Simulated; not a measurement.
Basis sets compared for CH₇B₃O (relaxed from a model of B3H7(CO), whose bonding it doesn't keep). Total charge 0; singlet. Geometry PBE0-D4/def2-SVP. The program on 4 threads of Arm Neoverse V2 on a shared host; times are rough, and most runs start from earlier orbitals.

```xyz
12

B    -0.849    0.797    0.199
B     0.561    0.144    1.029
H    -0.610    0.569    1.485
B     0.431   -0.073   -0.791
C    -0.072   -1.497   -1.042
O    -0.443   -2.547   -1.224
H     0.045    0.600   -1.728
H    -0.859    1.989    0.013
H    -1.881    0.185    0.020
H     1.411    0.937    1.349
H     0.622   -0.975    1.494
H     1.646   -0.128   -0.805
```

Binding counts from free atoms (B doublet, H doublet, C triplet, O triplet) in the same basis, without a counterpoise term.

| level | functions | energy (Eh) | HOMO (eV) | LUMO (eV) | binding per atom (eV) | wall time |
| --- | --- | --- | --- | --- | --- | --- |
| PBE-D4/def2-SVP | 105 | -191.6534 | -7.25 | -2.88 | 3.97 | 0.7 s |
| PBE-D4/def2-TZVP (with forces) | 197 | -191.8729 | -7.39 | -2.97 | 3.95 | 1.5 s |
| r2SCAN-D4/def2-TZVP | 197 | -192.0170 | -7.72 | -2.76 | 3.89 | 2.1 s |
| PBE0-D4/def2-SVP | 105 | -191.6777 | -8.66 | -1.89 | 3.91 | 0.7 s |
| PBE0-D4/def2-TZVP | 197 | -191.8932 | -8.75 | -1.93 | 3.87 | 1.4 s |

**Question.** Estimate the rows for PBE-D4/def2-TZVPD, r2SCAN-D4/def2-TZVPD, PBE0-D4/def2-TZVPD.

**Answer.** 
```tsv
level	functions	energy (Eh)	HOMO (eV)	LUMO (eV)	binding per atom (eV)	wall time
PBE-D4/def2-TZVPD	251	-191.8735	-7.40	-2.99	3.94	1.9 s
r2SCAN-D4/def2-TZVPD	251	-192.0175	-7.72	-2.77	3.89	3.6 s
PBE0-D4/def2-TZVPD	251	-191.8936	-8.75	-1.95	3.87	2.4 s
```
